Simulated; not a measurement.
Correlation energies of C2H5AlO2 (`C=[CH][Al]([OH])[OH]`) by basis set

```xyz
10

C    -0.206    0.616   -1.786
C    -0.786   -0.058   -0.792
Al    0.066   -0.338    0.918
O     1.595    0.280    1.313
O    -0.748   -1.247    2.089
H     0.786    1.053   -1.691
H    -0.686    0.772   -2.751
H    -1.781   -0.458   -0.987
H     2.142    0.804    0.733
H    -0.382   -1.424    2.954
```

Charge 0, multiplicity 1. Geometry: relaxed with PBE0-D4/def2-TZVP. It is one conformer, not always the lowest. Frozen core, restricted reference. CBS rows extrapolate triple and quadruple zeta; past MP2 they add the triple-zeta difference.

```tsv
basis	HF (Eh)	MP2 corr.	CCSD corr.	(T)	CCSD(T) total
def2-TZVPP	-470.50595	-0.87952	-0.90470	-0.03543	-471.44608
def2-QZVPP	-470.52435	-0.94615	–	–	–
CBS(def2)	-470.52688	-0.99551	-1.02069	as TZ	-471.58300
```

Wall-clock times of runs on this molecule (10 atoms): PBE0-D4/def2-TZVPP single point, 2.5 s; CCSD(T)/def2-TZVPP single point, 1.9 min. They ran on 4 threads of Arm Neoverse V1. The hosts were shared with other jobs. The program was a development build.
